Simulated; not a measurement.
## Isomers

Structures of C2H5AlSi, singlet, relaxed at PBE0-D4/def2-TZVP (vibrations not checked; lower isomers may exist, and structures with a doubtful reference or unclear bonds are left out). Basis: def2-TZVPP; cores frozen in the correlated methods. B3LYP uses VWN-RPA correlation.

(1) Rank them by CCSD(T) energy, lowest first, and give each one's height above the lowest. Links in brackets join atoms within 1.22 times the sum of their covalent radii (1.1 for two metals). (Judge from chemistry; the value comes from the calculation.)
A.
C₂H₅AlSi ([CH][C][SiH2][AlH2])
```
9
angstrom
C 0.1835 1.1101 -2.1725
C 0.4819 0.8272 -1.0366
Si 0.8030 0.2982 0.6881
Al -1.0457 -1.2716 1.0790
H -0.0622 1.3734 -3.1758
H 0.7971 1.5095 1.5530
H 2.1638 -0.3022 0.7429
H -0.8834 -2.8033 0.6946
H -2.4381 -0.7413 1.6274
```
B.
C₂H₅AlSi ([AlH2][C][C][SiH3])
```
9
angstrom
Al -0.6151 2.3660 -1.2739
C -0.1909 0.7276 -0.3899
C 0.0809 -0.3195 0.1721
Si 0.4889 -1.8859 1.0160
H -0.7695 2.3606 -2.8458
H -0.7974 3.6716 -0.4039
H -0.1939 -3.0091 0.3283
H 1.9575 -2.0910 0.9690
H 0.0395 -1.8202 2.4281
```
C.
C₂H₅AlSi ([CH][C][AlH][SiH3])
```
9
angstrom
C 0.1971 1.3071 -2.5966
C 0.1647 1.1844 -1.3918
Al 0.1063 0.9216 0.4962
Si -0.1983 -1.3708 1.3057
H 0.2265 1.4220 -3.6568
H 0.2712 2.1878 1.4324
H -0.4454 -1.4363 2.7733
H 1.0207 -2.1816 1.0187
H -1.3429 -2.0342 0.6188
```
D.
C₂H₅AlSi ([CH3][Al]1[CH][SiH]1)
```
9
angstrom
C -0.1014 1.3922 -1.4387
Al -0.0275 0.0576 -0.0297
C 0.6058 -1.5284 0.7626
Si -0.5381 -0.9331 1.9545
H 0.3692 1.0231 -2.3534
H 0.4209 2.3025 -1.1322
H -1.1347 1.6634 -1.6677
H 1.2731 -2.3762 0.6432
H -0.8674 -1.6012 3.2614
```

(2) Do PBE-D4, r2SCAN-D4, PBE0-D4, B3LYP-D4, wB97M-V, HF, MP2 give the same order? (Judge from chemistry; the calculation decides.)

T1 diagnostic: at most 0.015.

For scale, one of the runs: CCSD(T)/def2-TZVPP, 216 basis functions, launched by `dft run in.yaml --threads 2 --pin off --events-out ev --progress --plain --max-ram 4352MiB`. Time: 64 s of wall clock on 2 CPU threads of an Arm Neoverse V2; the host was shared. Peak host memory: 2.9 GiB.

Answers

(1) The calculation gives: B (0.000 eV), D (0.172 eV), C (0.290 eV), A (0.658 eV). Heights count from the lowest.

(2) By the calculation: Lowest first: PBE-D4 D < B < C < A; r2SCAN-D4 D < B < C < A; PBE0-D4 D < B < C < A; HF B < C < A < D. The others agree with CCSD(T).
